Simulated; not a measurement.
A made-up structure of CH4B2O, closed shell:

| atom | x (Å) | y (Å) | z (Å) |
| --- | --- | --- | --- |
| B1 | -0.4009 | 1.6859 | 0.0868 |
| C2 | 0.6441 | 0.7400 | -0.5858 |
| O3 | 0.7936 | -0.7937 | -0.5009 |
| B4 | -0.1664 | -1.6009 | 0.3337 |
| H5 | -1.2113 | 2.5926 | 0.5861 |
| H6 | 1.4897 | 1.2595 | -1.2964 |
| H7 | 0.0051 | -2.9257 | 0.3749 |
| H8 | -1.1540 | -0.9578 | 1.0016 |

It is relaxed with PBE-D4/def2-SVP and then PBE0-D4/def2-TZVP. Atoms count as bonded within 1.22 times the sum of their covalent radii (H–H: 0.88 Å). The end point is not checked to be a true minimum.

Task: Does its bonding change? (Judge from chemistry; the calculation decides.)

Result: By the calculation: No: no bond forms or breaks.

Where it ends: The first stage lowers the energy by 1.77 eV in 7 steps. It ends as CH₄B₂O ([BH][CH][O][BH2]):
```tsv
atom	x (Å)	y (Å)	z (Å)
B1	-0.3575	1.5104	0.0764
C2	0.5726	0.6608	-0.5213
O3	0.7061	-0.7081	-0.4454
B4	-0.1488	-1.4328	0.2987
H5	-1.0775	2.3247	0.5193
H6	1.3281	1.1241	-1.1559
H7	0.0097	-2.6151	0.3316
H8	-1.0326	-0.8641	0.8966
```

Labels in which every atom is bracketed show which atoms are joined, not bond orders.

For scale, one of the runs: PBE0-D4/def2-TZVP relaxation, 148 basis functions, launched by `dft run in.yaml --threads 2 --pin off --events-out ev --progress --plain --max-ram 4352MiB`. The run took about 14 s on 2 CPU threads of an Intel Xeon Platinum 8375C (shared host).
